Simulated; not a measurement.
Values are calculated unless marked as measured or tabulated.
Question: Isoelectronic series with 17 electrons, each ion in its NIST ground configuration. Code: a radial shooting solver on a logarithmic mesh with Libxc functionals. Model: Dirac Kohn-Sham, PBE, spin-unpolarised, spherical densities, point nucleus; open shells fill j = l - 1/2 first. Total energies (hartree) and mean radii <r> (bohr):

ion,configuration,E (hartree),3p3/2,3p1/2,3s1/2,2p3/2
Cl,[Ne] 3s2 3p5,-461.43632,1.847,1.837,1.536,0.4077
Mn8+,[Ne] 3s2 3p5,-1136.71236,0.7950,0.7893,0.7800,0.2473
As16+,[Ne] 3s2 3p5,-2130.05589,0.5205,0.5144,0.5252,0.1770
Nb24+,[Ne] 3s2 3p5,-3450.88021,0.3878,0.3808,0.3948,0.1376
In32+,[Ne] 3s2 3p5,-5112.88277,0.3088,0.3008,0.3147,0.1123
Tb48+,[Ne] 3s2 3p5,-9540.7240,0.2185,0.2082,0.2204,0.08179
Ta56+,[Ne] 3s2 3p5,-12364.1348,0.1901,0.1786,0.1898,0.07182
Tl64+,[Ne] 3s2 3p5,-15649.2470,0.1679,0.1550,0.1654,0.06389
Ac72+,[Ne] 3s2 3p5,-19457.5377,0.1501,0.1356,0.1452,0.05744
Bk80+,[Ne] 3s2 3p5,-23877.4601,0.1354,0.1191,0.1280,0.05207
Db88+,[Ne] 3s2 3p5,-29043.8206,0.1230,0.1047,0.1131,0.04753

Estimate the row of La40+ ([Ne] 3s2 3p5).

Answer: E (hartree) -7134.6035; 3p3/2 0.2562; 3p1/2 0.2471; 3s1/2 0.2602; 2p3/2 0.09475.

Time and hardware: 12 timed runs behind this took 0.07 to 0.08 s of wall time each (median 0.07 s), on one thread (processor not recorded).
